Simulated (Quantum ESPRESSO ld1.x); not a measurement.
The numbers below are computed, except where a source is named.
All-electron atom: Yb31+ in [Ar] 3d10 4s1 4p6 4d3 4f1 (not the ground configuration). Level of theory: scalar-relativistic Kohn-Sham, LDA (Slater exchange, Gunnarsson-Lundqvist correlation), spin-unpolarised, spherical densities, point nucleus (ld1.x of Quantum ESPRESSO 7.5).

Normalised radial functions P(r) = r R(r), r in bohr:

```
   r/bohr * 4p (the largest magnitude, 1.75, reaches the edge; | marks zero)
0.0008084                             *
 0.001028                             *
 0.001317                             *
 0.001674                             *
 0.002128                             *
 0.002727                             *
 0.003467                             |*
 0.004407                             |*
 0.005648                             |*
  0.00718                             | *
 0.009127                             | *
   0.0117                             |   *
  0.01487                             |    *
   0.0189                             |      *
  0.02422                             |        *
  0.03079                             |         *
  0.03914                             |          *
  0.05016                             |          *
  0.06377                             |       *
  0.08107                             | *
   0.1039                      *      |
   0.1321               *             |
   0.1679             *               |
   0.2134                    *        |
   0.2735                             |    *
   0.3477                             |                   *
    0.442                             |                          *
   0.5664                             |                     *
     0.72                             |           *
   0.9153                             |   *
    1.173                             |*
    1.491                             *
```

4p: eigenvalue -1365.2 eV, 2 radial nodes at r = 0.0851, 0.252 bohr, <r> = 0.461 bohr, 90 % of the charge inside 0.658 bohr.

Run time: the calculation behind this needed 0.64 s (wall time) on one thread of Intel Xeon at 2.6 GHz. The host was shared, so the time is rough.
